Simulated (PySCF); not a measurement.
Finite-field polarisability of O⁺ (oxygen, charge +1)

[He] 2s2 2p3, high-spin 4S determinant. Calculation: PySCF 2.14, in aug-cc-pwCVDZ (5s4p2d, 27 functions); the non-relativistic Hamiltonian (point nucleus). Frozen: 1s2. Energy changes in a uniform field (μhartree):

```
axis  F (au)        HF       MP2      CCSD   CCSD(T)
   x  0.0087  -100.058   -97.050   -96.613   -96.768
   x  0.0174  -400.244  -388.230  -386.486  -387.109
```

Problem. Derive α along x at CCSD(T) from the two fields.

Solution. With ΔE = −αF²/2 − γF⁴/24, α = −(16 ΔE(F) − ΔE(2F))/(6F²) = 2.557 bohr³.

Problem. And the mean polarisability at each level?

Solution. HF 2.644, MP2 2.564, CCSD 2.553, CCSD(T) 2.557 bohr³.

A double-zeta set is small for polarisabilities.
